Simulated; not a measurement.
Task: These are the eigenvalues of the occupied orbitals of an atom or ion with whole-number occupations (hartree). Calculated with a radial shooting solver on a logarithmic mesh with Libxc functionals: non-relativistic Kohn-Sham, r2SCAN, spin-polarised, spherical densities, point nucleus; meta-GGA in the generalised Kohn-Sham scheme.

| orbital | eigenvalue |
|---|---|
| 1s down | -5067.144 |
| 1s up | -5067.144 |
| 2s up | -916.7550 |
| 2s down | -916.7487 |
| 2p up | -891.4319 |
| 2p down | -891.4277 |
| 3s up | -251.6328 |
| 3s down | -251.4856 |
| 3p up | -238.8700 |
| 3p down | -238.7372 |
| 3d up | -215.0356 |
| 3d down | -214.9418 |
| 4s up | -76.95935 |
| 4s down | -76.93848 |
| 4p up | -70.73426 |
| 4p down | -70.70680 |
| 4d up | -59.07091 |
| 4d down | -59.02532 |
| 4f up | -42.76620 |
| 4f down | -42.67047 |
| 5s up | -25.92099 |
| 5s down | -25.56679 |
| 5p up | -23.20707 |
| 5p down | -22.84921 |
| 5d up | -18.28695 |
| 5d down | -17.92660 |
| 5f up | -12.00341 |
| 6s up | -10.72905 |
| 6s down | -10.60597 |
| 6p up | -9.66059 |
| 6p down | -9.55706 |

Which element is it, and in what charge state? The configuration may be excited. Open shells, if any, are filled with parallel spins first.

Result: Z = 107, bohrium, charge +14: Bh14+ in [Rn] 5f7. The list shows which subshells hold electrons but not how many an open one holds; the 1s level, -5067.1 hartree, gives Z - s = 100.7 by -(Z - s)^2/2, which with screening narrows Z to a few neighbours, and the depths of the outer levels then fix element, charge and occupations together.

The run behind this needed 0.32 s (wall time) on one thread (processor not recorded).
